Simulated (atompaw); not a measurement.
# Pseudopotential generation for O: PAW (atompaw), PBE, non-relativistic.

| Quantity | Value |
| --- | --- |
| Element | O |
| Generator | atompaw 4.2.0.5 |
| Type | PAW |
| Functional | PBE |
| Relativity | non-relativistic |
| Frozen core | [He] |
| Valence charge | 6 |
| Reference configuration | 2s2 2p4 |
| Partial waves | 2s (bound): rc 2.25 bohr; 2s channel at 0.1 Ry: rc 0.70 bohr; 2p (bound): rc 2.25 bohr; 2p channel at 3.2 Ry: rc 2.25 bohr; 3d channel at -0.1 Ry: rc 1.85 bohr; 3d channel at 1.95 Ry: rc 1.85 bohr |
| Local potential | bessel scheme, radius 1.90 bohr |
| Core correction | smooth core density matched at 2.00 bohr |
| Augmentation charge | sinc compensation charge, radius 1.65 bohr; PAW radius 2.25 bohr; waves and projectors: modrrkj vanderbiltortho |

All-electron outer shells of the reference configuration (PBE, non-relativistic, ld1.x):

```
shell  level (eV)  outermost node (bohr)  outermost maximum (bohr)
   2s      -23.91                   0.28                      0.87
   2p       -9.04                      –                      0.82
```

(1) Is a potential produced?

Answers

(1) No. atompaw 4.2.0.5 stopped with "atompaw: The overlap operator has at least one negative eigenvalue!": the overlap operator built from these waves and projectors is not positive definite.

The atompaw run behind this lasted 0.22 s of wall time on one thread (processor not recorded).
